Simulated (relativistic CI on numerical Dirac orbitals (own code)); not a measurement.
**Forbidden lines of Bh LV**

Computed by Dirac-Coulomb-Breit CI, orbitals from a KLI potential per configuration, a model potential for QED, unscaled Slater integrals (own radial code, finite nucleus).

Configurations in the expansion (outside the closed core [Ar] 3d10): 4s2 4p6 4d10 4f7, 4s2 4p6 4d9 4f8, 4s2 4p6 4d10 4f6 5s, 4s2 4p5 4d10 4f8, 4s2 4p6 4d10 4f5 5s2, 4s2 4p6 4d10 4f6 5p, 4s 4p6 4d10 4f8, 4s2 4p6 4d10 4f6 6s, 4p6 4d10 4f9, 4p6 4d10 4f7 5s2. Levels of other configurations are missing.

| λ vac (nm) | Lower | Upper | Type | A (s⁻¹) | log gf |
| --- | --- | --- | --- | --- | --- |
| 33.311 | 4s2 4p6 4d10 4f7 6P°_7/2 [2] | 4s2 4p6 4d10 4f7 6P°_5/2 [23] | M1 | 3.24e+05 | -4.49 |
| 34.679 | 4s2 4p6 4d10 4f7 4H°_9/2 [3] | 4s2 4p6 4d10 4f7 6G°_7/2 [35] | M1 | 3.36e+05 | -4.31 |
| 34.808 | 4s2 4p6 4d10 4f7 4F°_5/2 [4] | 4s2 4p6 4d10 4f7 6G°_7/2 [35] | M1 | 2.09e+05 | -4.52 |
| 34.832 | 4s2 4p6 4d10 4f7 4H°_9/2 [3] | 4s2 4p6 4d10 4f7 4K°_11/2 [33] | M1 | 1.18e+05 | -4.59 |
| 35.718 | 4s2 4p6 4d10 4f7 6P°_7/2 [2] | 4s2 4p6 4d10 4f7 6D°_9/2 [20] | M1 | 1.79e+05 | -4.47 |
| 37.294 | 4s2 4p6 4d10 4f7 4F°_5/2 [4] | 4s2 4p6 4d10 4f7 6D°_3/2 [30] | M1 | 6.07e+05 | -4.30 |
| 39.382 | 4s2 4p6 4d10 4f7 4K°_17/2 [5] | 4s2 4p6 4d10 4f7 4N°_19/2 [29] | M1 | 1.38e+05 | -4.19 |
| 39.693 | 4s2 4p6 4d10 4f7 4D°_7/2 [1] | 4s2 4p6 4d10 4f7 4F°_5/2 [4] | M1 | 4.81e+05 | -4.17 |
| 39.861 | 4s2 4p6 4d10 4f7 4D°_7/2 [1] | 4s2 4p6 4d10 4f7 4H°_9/2 [3] | M1 | 2.44e+05 | -4.24 |
| 40.164 | 4s2 4p6 4d10 4f7 2H°_11/2 [6] | 4s2 4p6 4d10 4f7 4K°_11/2 [33] | M1 | 2.99e+05 | -4.06 |
| 41.277 | 4s2 4p6 4d10 4f7 4H°_9/2 [3] | 4s2 4p6 4d10 4f7 6I°_11/2 [24] | M1 | 2.25e+05 | -4.16 |
| 41.776 | 4s2 4p6 4d10 4f7 4K°_17/2 [5] | 4s2 4p6 4d10 4f7 6I°_15/2 [26] | M1 | 1.51e+05 | -4.20 |
| 41.814 | 4s2 4p6 4d10 4f7 4F°_5/2 [4] | 4s2 4p6 4d10 4f7 6P°_5/2 [23] | M1 | 3.48e+05 | -4.26 |
| 42.069 | 4s2 4p6 4d10 4f7 2I°_13/2 [8] | 4s2 4p6 4d10 4f7 4H°_13/2 [32] | M1 | 2.55e+05 | -4.02 |
| 42.996 | 4s2 4p6 4d10 4f7 6P°_7/2 [2] | 4s2 4p6 4d10 4f7 8S°_7/2 [19] | M1 | 7.10e+05 | -3.80 |
| 45.456 | 4s2 4p6 4d10 4f7 4H°_9/2 [3] | 4s2 4p6 4d10 4f7 6D°_9/2 [20] | M1 | 2.14e+05 | -4.18 |
| 45.833 | 4s2 4p6 4d10 4f7 2H°_11/2 [6] | 4s2 4p6 4d10 4f7 6I°_13/2 [27] | M1 | 1.44e+05 | -4.20 |
| 46.071 | 4s2 4p6 4d10 4f7 4K°_17/2 [5] | 4s2 4p6 4d10 4f7 6I°_17/2 [22] | M1 | 3.22e+05 | -3.73 |
| 46.796 | 4s2 4p6 4d10 4f7 2F°_7/2 [7] | 4s2 4p6 4d10 4f7 6D°_7/2 [25] | M1 | 2.72e+05 | -4.15 |
| 52.386 | 4s2 4p6 4d10 4f7 4D°_7/2 [1] | 4s2 4p6 4d10 4f7 6P°_7/2 [2] | M1 | 3.36e+05 | -3.96 |

Terms are leading LS components. Brackets give the number of a level in order of energy, since labels repeat. The list gives strong lines, with weight on those to low levels, among the lowest 400 of 8893 levels, so that lines to higher ones, which can be the strongest, are missing. Levels whose partners in the same complex of configurations lie outside the list can be far off, and so can their lines. Rates are taken at the computed energies, electric ones in the length gauge.

At this charge energies of transitions that change n are usually good to better than 1 %, and those within a shell (Δn = 0) to a few per cent.

LS names give the leading component of a level, which can be under half, so a name can repeat, a term be missing and a line seem to break the LS rules.

The run behind this took 11 s on one thread (processor not recorded).
